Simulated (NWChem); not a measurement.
System: C₃H₂N₂O; SMILES C(/N=C/C#N)=O

Here is an NWChem input.

```
start job
memory heap 200 mb stack 900 mb global 1100 mb
geometry units angstroms noautoz
  N     -0.063865     2.951227     0.167584
  C     -0.136149     1.804252     0.024918
  C     -0.271615     0.386166    -0.186050
  N      0.640998    -0.417959     0.172559
  C      0.432848    -1.795452     0.023896
  O     -0.509302    -2.386812     0.470458
  H     -1.210323     0.059425    -0.669018
  H      1.280099    -2.290214    -0.503246
end
basis spherical
  * library def2-tzvp
end
dft
  xc xpbe96 cpbe96
  iterations 150
  semidirect filesize 400000000
  mulliken
end
task dft energy
```

NWChem printed, in part:

```
             Northwest Computational Chemistry Package (NWChem) 7.3.0
             --------------------------------------------------------

 C1  symmetry detected

                             Geometry "geometry" -> ""
                             -------------------------

 Output coordinates in angstroms (scale by  1.889725989 to convert to a.u.)

  No.       Tag          Charge          X              Y              Z
 ---- ---------------- ---------- -------------- -------------- --------------
    1 N                    7.0000    -0.05742568     2.97590324     0.18029549
    2 C                    6.0000    -0.11707701     1.83641448    -0.01753602
    3 C                    6.0000    -0.23176267     0.42950717    -0.30264206
    4 N                    7.0000     0.61793550    -0.39912834     0.14396307
    5 C                    6.0000     0.42299886    -1.76705867    -0.08772721
    6 O                    8.0000    -0.57523221    -2.36415523     0.20172282
    7 H                    1.0000    -1.09775479     0.13346773    -0.92200364
    8 H                    1.0000     1.33108870    -2.25082799    -0.51415714

 Effective nuclear repulsion energy (a.u.)     183.2626071432

  pbe96 is a nonlocal functional; adding pw91lda local functional.

                                 NWChem DFT Module
                                 -----------------

 Summary of "ao basis" -> "ao basis" (spherical)
 ------------------------------------------------------------------------------
       Tag                 Description            Shells   Functions and Types
 ---------------- ------------------------------  ------  ---------------------
 N                         def2-tzvp                11       31   5s3p2d1f
 C                         def2-tzvp                11       31   5s3p2d1f
 O                         def2-tzvp                11       31   5s3p2d1f
 H                         def2-tzvp                 4        6   3s1p

            General Information
            -------------------
          SCF calculation type: DFT
          Wavefunction type:  closed shell.
          No. of atoms     :     8
          No. of electrons :    42
           Alpha electrons :    21
            Beta electrons :    21
          Charge           :     0
          Spin multiplicity:     1
          Use of symmetry is: off; symmetry adaption is: off
          Maximum number of iterations: 150
          AO basis - number of functions:   198
                     number of shells:    74
          Convergence on energy requested:  1.00D-06
          Convergence on density requested:  1.00D-05
          Convergence on gradient requested:  5.00D-04

              XC Information
              --------------
          PerdewBurkeErnzerhof Exchange Functional  1.000
            Perdew 1991 LDA Correlation Functional  1.000 local
           PerdewBurkeErnz. Correlation Functional  1.000 non-local

             Grid Information
             ----------------
          Grid used for XC integration:  medium
          Radial quadrature: Mura-Knowles
          Angular quadrature: Lebedev.
          Tag              B.-S. Rad. Rad. Pts. Rad. Cut. Ang. Pts.
          ---              ---------- --------- --------- ---------
          N                   0.65       49          13.0       434
          C                   0.70       49          12.0       434
          O                   0.60       49          13.0       434
          H                   0.35       45          12.0       434
          Grid pruning is: on
          Number of quadrature shells:   384
          Spatial weights used:  Erf1

      Superposition of Atomic Density Guess
      -------------------------------------

 Sum of atomic energies:        -297.42101388

      Non-variational initial energy
      ------------------------------

 Total energy =    -300.235595
 1-e energy   =    -766.347416
 2-e energy   =     282.849214
 HOMO         =      -0.329279
 LUMO         =      -0.101451

------------------------------------------------------------
EAF file 0: "./job.aoints.0" size=705691648 bytes
------------------------------------------------------------
               write      read    awrite     aread      wait
               -----      ----    ------     -----      ----
     calls:     1346         0         0         0         0
   data(b): 7.06e+08  0.00e+00  0.00e+00  0.00e+00
   time(s): 0.00e+00  0.00e+00  0.00e+00  0.00e+00  0.00e+00
rate(mb/s): 0.00e+00  0.00e+00
------------------------------------------------------------

     ---------------------------------------------
      Total Density - Mulliken Population Analysis
     ---------------------------------------------

    Atom       Charge   Shell Charges
 -----------   ------   -------------------------------------------------------
    1 N    7     7.60   0.82  1.15  0.63  0.93  0.26  1.48  1.60  0.69  0.01  0.03  0.00
    2 C    6     5.59   0.86  1.12  0.59  0.54  0.08  1.05  1.02  0.25  0.03  0.03  0.02
    3 C    6     5.57   0.86  1.12  0.54  0.59  0.11  1.03  0.97  0.26  0.03  0.06  0.01
    4 N    7     7.44   0.82  1.16  0.59  0.87  0.19  1.48  1.71  0.57  0.01  0.04  0.00
    5 C    6     5.30   0.86  1.12  0.54  0.57  0.11  0.94  0.83  0.18  0.05  0.10  0.02
    6 O    8     8.75   0.79  1.18  0.61  0.96  0.29  2.02  2.10  0.78  0.00  0.02  0.00
    7 H    1     0.85   0.24  0.45  0.15  0.02
    8 H    1     0.90   0.24  0.47  0.17  0.02

[...]
```

Level: PBE/def2-TZVP. All runs use the structure optimised with PBE0/def2-SVP.
